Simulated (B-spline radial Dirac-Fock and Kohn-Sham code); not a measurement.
Fr⁴⁺: input and output of one calculation

ΔSCF core binding energies without Breit or QED terms, calculated with a B-spline atomic structure program. Keys: rel is the Hamiltonian (dirac, or spin-free x2c and nr, where L3 and M5 stand for the whole 2p and 3d shells), method is hf or an exchange,correlation pair (spin-unpolarised, also for the hole states), nuc the nuclear model, radius_factor scales its radius, rmax is the box in bohr, h the logarithmic mesh step, order the B-spline order, points the quadrature points per cell, c_factor scales the speed of light, and damp, ndamp, maxit and tol steer the iteration. The run stops when the commutator error falls below 10·tol·max(1, Z/10), or the numerical noise floor, and the energy has settled to about 1e-8 Ha; the virial ratio is −V/T.

Input (task.json):

```json
{"items": [{"Z": 87, "q": 4, "cfg": [[1, 0, 2], [2, 0, 2], [2, 1, 6], [3, 0, 2], [3, 1, 6], [3, 2, 10], [4, 0, 2], [4, 1, 6], [4, 2, 10], [4, 3, 14], [5, 0, 2], [5, 1, 6], [5, 2, 10], [6, 0, 2], [6, 1, 3]], "A": 223, "rrms": 5.6951, "do": "settings", "holes": ["K", "L3", "M5"],
  "settings": [{"rel": "dirac", "method": "hf", "nuc": "fermi", "radius_factor": 1.0, "rmax": 45.0, "h": 0.3, "order": 8, "points": 10, "c_factor": 0.8, "maxit": 60, "damp": 0.5, "ndamp": 3, "tol": 1e-08}]}]}
```

Command: `python xray2_run.py task.json out`

Ground-state iterations:

```
iter   energy (Ha)        error
   1   -25860.76223872  6.02e+00
   2   -25867.05327338  3.94e-01
   3   -25867.80809881  1.23e-01
   4   -25867.84575602  5.03e-02
   5   -25867.85076497  9.21e-03
   6   -25867.85112455  1.98e-03
   7   -25867.85114265  3.97e-04
   8   -25867.85114443  2.44e-05
   9   -25867.85114444  3.53e-06
  10   -25867.85114444  2.05e-07
```

The ground state converged in 10 iterations, with total energy -25867.85114 Ha, virial ratio 1.71217 and highest orbital energy -49.88 eV. ΔSCF binding energies: K (1s) 112004.8 eV, L3 (2p3/2) 15148.0 eV, M5 (3d5/2) 2989.5 eV.
